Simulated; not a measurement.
InMe2(TeMe) (C3H9InTe). Charge 0, multiplicity 1. Geometry PBE-D4/def2-SVP; atoms count from 1.

```xyz
14

In   -0.7046   -0.4176    0.0304
C     0.8134   -0.9083   -1.4672
H     0.4690   -0.5524   -2.4587
H     0.9473   -2.0069   -1.5129
H     1.7810   -0.4283   -1.2294
C    -2.6756   -1.3282    0.2716
H    -2.6427   -2.3996   -0.0069
H    -3.3952   -0.8103   -0.3942
H    -3.0239   -1.2271    1.3169
Te   -0.0898    1.5664    1.8161
C     1.8863    2.0646    1.0000
H     2.3254    1.1802    0.5055
H     2.5246    2.3713    1.8484
H     1.7849    2.8963    0.2805
```

In the def2 sets In, Te take a core potential; there is no spin–orbit coupling.

(1) Estimate the Mulliken populations from the PBE0/def2-TZVP orbitals of the program.

(2) And the Mayer bond orders between heavy atoms (over 0.3)?

## Answers

(1) 
```csv
atom,charge (e)
In1,0.67
C2,-0.66
H3,0.14
H4,0.15
H5,0.14
C6,-0.66
H7,0.14
H8,0.14
H9,0.15
Te10,-0.20
C11,-0.48
H12,0.14
H13,0.15
H14,0.15
```
Mulliken values depend strongly on the basis.

(2) In1–C2 0.88 (2.19 Å); In1–C6 0.89 (2.18 Å); In1–Te10 1.06 (2.74 Å); Te10–C11 1.00 (2.20 Å).
